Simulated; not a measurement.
A nudged elastic band was laid between two geometries of C2H2SSe (6 atoms, charge 0, multiplicity 1).

All numbers below come from RKS r2SCANh-D4/def2-SVP.

```
movable images  : 5
climbing image  : yes
spring          : 20.0 eV/Å²
optimiser       : quadratic models (default)
start path      : through a guess of the saddle point
force threshold : 0.03 eV/Å
iteration limit : 60
end points      : relaxed
```

Image 0:

```xyz
6
Properties=species:S:1:pos:R:3
S -0.375 -2.253 0.376
C -0.357 -0.703 -0.009
C 0.400 0.534 0.045
Se -1.374 0.663 -0.851
H 1.268 0.642 -0.614
H 0.480 1.053 1.007
```

Image 6:

```xyz
6
Properties=species:S:1:pos:R:3
S -0.456 -2.552 0.532
C -0.226 -1.012 0.508
C -0.037 0.289 0.465
Se -0.448 1.161 -1.186
H 0.933 1.184 -1.704
H 0.276 0.867 1.338
```

Question: What changes between the two ends?

Answer: Bonds broken: C2–Se4, C3–H5. Bonds formed: Se4–H5.

Question: What energy profile does the band end with?

Answer: The forces met the threshold. The highest image is number 3 of 0 to 6, 163.0 kJ/mol above the first end and 139.4 kJ/mol above the last; the last end lies 23.5 kJ/mol above the first. Another band between the same ends (5 images) ends at a top of the same energy, where a vibrational analysis finds 1 clearly imaginary mode. The orbitals stay closed-shell, which can raise the energy where a bond breaks towards radicals; this wasn't checked here.

```
image  path coordinate (Å)  energy (kJ/mol)  C2–Se4 (Å)  C3–H5 (Å)  Se4–H5 (Å)
    0                 0.00              0.0        1.90       1.10        2.65
    1                 0.47             73.8        2.32       1.08        2.40
    2                 0.94            145.7        2.74       1.11        2.15
    3                 1.41            163.0        2.87       1.30        1.67
    4                 1.84            109.7        2.80       1.80        1.48
    5                 2.26             40.8        2.75       2.26        1.46
    6                 2.69             23.5        2.76       2.54        1.47
```

Question: What is the geometry of the highest image?

Answer: 
```xyz
6
Properties=species:S:1:pos:R:3
S -0.396 -2.452 0.459
C -0.140 -0.927 0.384
C 0.109 0.377 0.239
Se -0.740 1.294 -1.333
H 0.732 0.655 -0.864
H 0.477 0.989 1.068
```

Run time: 3.9 min on 2 threads of Arm Neoverse V2, with other jobs on the host, peak memory 0.22 GiB.
